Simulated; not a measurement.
cis-Ti(THF)2Br4 (C₈H₁₆Br₄O₂Ti). The state is a singlet with charge 0. Geometry PBE-D4/def2-SVP.

Cartesian coordinates in Å:
```
Br 2.412 -3.404 -0.439
Br -0.386 -3.129 -2.773
Br 1.965 -0.466 -2.395
Br -0.912 -2.908 0.744
C -1.856 0.103 -0.099
C -2.537 1.334 -0.678
C -2.640 0.957 -2.162
C -1.298 0.279 -2.419
C 1.566 0.838 0.559
C 1.709 1.336 1.991
C 2.308 0.107 2.687
C 1.532 -1.038 2.044
O -0.932 -0.331 -1.139
O 1.212 -0.569 0.694
Ti 0.598 -1.929 -0.949
H -1.269 0.279 0.823
H -2.568 -0.725 0.101
H -3.517 1.533 -0.201
H -1.902 2.236 -0.547
H -3.475 0.242 -2.320
H -2.802 1.825 -2.831
H -1.325 -0.526 -3.179
H -0.493 0.993 -2.690
H 0.773 1.331 -0.035
H 2.515 0.906 -0.013
H 2.347 2.239 2.057
H 0.716 1.586 2.424
H 3.390 0.023 2.454
H 2.195 0.120 3.788
H 2.101 -1.984 1.945
H 0.571 -1.257 2.556
```

Single mean-field runs in def2-TZVP are fitted with def2-universal-jkfit. Another isomer (singlet) lies 0.06 eV lower at PBE0-D4/def2-TZVP; other spin states weren't run for this one.

Task: Estimate the orbital energies around the gap (eV) with HF/STO-3G, LDA (SPW92)/def2-TZVP, PBE-D4/def2-TZVP, r2SCAN-D4/def2-TZVP, PBE0-D4/def2-TZVP.

Result: 
| orbital | HF/STO-3G | LDA (SPW92)/def2-TZVP | PBE-D4/def2-TZVP | r2SCAN-D4/def2-TZVP | PBE0-D4/def2-TZVP |
| --- | --- | --- | --- | --- | --- |
| HOMO−13 | -11.65 | -8.47 | -8.29 | -8.68 | -9.74 |
| HOMO−12 | -11.56 | -8.06 | -7.89 | -8.30 | -9.33 |
| HOMO−11 | -10.28 | -8.00 | -7.83 | -8.24 | -9.25 |
| HOMO−10 | -9.30 | -7.88 | -7.68 | -8.04 | -9.09 |
| HOMO−9 | -9.17 | -7.76 | -7.57 | -7.90 | -8.95 |
| HOMO−8 | -9.14 | -7.57 | -7.39 | -7.72 | -8.79 |
| HOMO−7 | -8.44 | -7.52 | -7.36 | -7.69 | -8.74 |
| HOMO−6 | -8.17 | -7.07 | -6.94 | -7.30 | -8.42 |
| HOMO−5 | -8.05 | -6.92 | -6.78 | -7.14 | -8.17 |
| HOMO−4 | -7.33 | -6.74 | -6.55 | -6.88 | -7.79 |
| HOMO−3 | -7.31 | -6.61 | -6.42 | -6.74 | -7.65 |
| HOMO−2 | -7.08 | -6.45 | -6.27 | -6.59 | -7.47 |
| HOMO−1 | -6.86 | -6.19 | -6.01 | -6.32 | -7.20 |
| HOMO | -6.74 | -6.18 | -6.00 | -6.31 | -7.19 |
| LUMO | 6.51 | -4.10 | -3.88 | -3.94 | -3.16 |
| LUMO+1 | 6.64 | -3.99 | -3.77 | -3.85 | -3.09 |
| LUMO+2 | 6.69 | -3.94 | -3.72 | -3.79 | -3.02 |
| LUMO+3 | 8.80 | -2.51 | -2.34 | -2.42 | -1.70 |
| LUMO+4 | 9.09 | -2.33 | -2.17 | -2.25 | -1.61 |
| LUMO+5 | 10.99 | -0.83 | -0.57 | -0.03 | 0.22 |

Time and hardware: 5 timed runs behind this (inputs of 31 atoms) took 1.9 to 5.5 s of wall time each (median 4.5 s), on one NVIDIA H100 GPU, with 2 threads of AMD EPYC 7R13. Of these: PBE0-D4/def2-TZVP single point, 4.5 s; r2SCAN-D4/def2-TZVP single point, 4.6 s; PBE-D4/def2-TZVP single point, 5.5 s. Launch command: `dft run in.yaml --threads 2 --pin off --events-out ev --progress --plain --max-ram 22528MiB --backend cuda --devices 0, --max-vram 18GiB`. The times give a sense of scale, and aren't a controlled comparison. The hosts and some GPUs were shared with other jobs. The program was a development build.
